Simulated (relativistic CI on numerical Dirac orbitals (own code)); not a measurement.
## Np6+: N4,5 absorption edge

Computed with this model: Dirac-Coulomb-Breit CI, KLI orbitals optimised for each configuration, model QED (radiative potential, 1s self-energy scaled to tabulated hydrogen-like ionisation energies), valence Slater integrals scaled by 0.8, multiplet model of core-to-valence dipole absorption; configurations [Rn] 5f → [Kr] 4d9 4f14 5s2 5p6 5d10 5f2 6s2 6p6; 10 K; Lorentzian 4.5 eV and Gaussian 0.5 eV FWHM. Energies are those of the free ion, without screening or charge transfer. The branching ratio is the share of the lower-energy edge in the whole absorption, uncertain by about 0.02 where the edges overlap. S is read from ⟨S²⟩ = S(S + 1).

Computed curve for free ion, scaled to 100 at the maximum (points under 2 are left out and the grid is thinned):

Energy (eV), Intensity and a bar:
```
    764.0        2.1 
    765.0        2.4 
    766.0        2.7 
    767.0        3.1 
    768.0        3.6 
    769.0        4.3 #
    770.0        5.1 #
    771.0        6.2 #
    772.0        7.7 ##
    773.0        9.8 ##
    774.0       12.8 ###
    775.0       17.4 #####
    776.0       24.6 #######
    777.0       36.5 ###########
    778.0       55.5 #################
    779.0       80.6 ########################
    780.0       99.2 ##############################
    781.0       94.2 ############################
    782.0       70.6 #####################
    783.0       47.0 ##############
    784.0       31.1 #########
    785.0       21.4 ######
    786.0       15.4 ####
    787.0       11.6 ###
    788.0        9.0 ##
    789.0        7.2 ##
    790.0        5.9 #
    791.0        4.9 #
    792.0        4.2 #
    793.0        3.6 
    794.5        3.0 
    795.5        2.7 
    796.5        2.4 
    797.5        2.2 
    798.5        2.0 
    811.5        2.2 
    812.5        2.4 
    813.5        2.8 
    814.5        3.2 
    815.5        3.9 #
    816.5        4.8 #
    817.5        6.1 #
    818.5        8.1 ##
    819.5       11.3 ###
    820.5       16.7 #####
    821.5       25.4 #######
    822.5       37.2 ###########
    823.5       45.3 #############
    824.5       42.1 ############
    825.5       31.9 #########
    826.5       22.1 ######
    827.5       15.0 ####
    828.5       10.4 ###
    829.5        7.6 ##
    830.5        5.8 #
    831.5        4.5 #
    832.5        3.6 
    833.5        2.9 
    834.5        2.4 
    835.5        2.0
```

The ground state has S = 0.50, and the centroid lies at 793.98 eV.
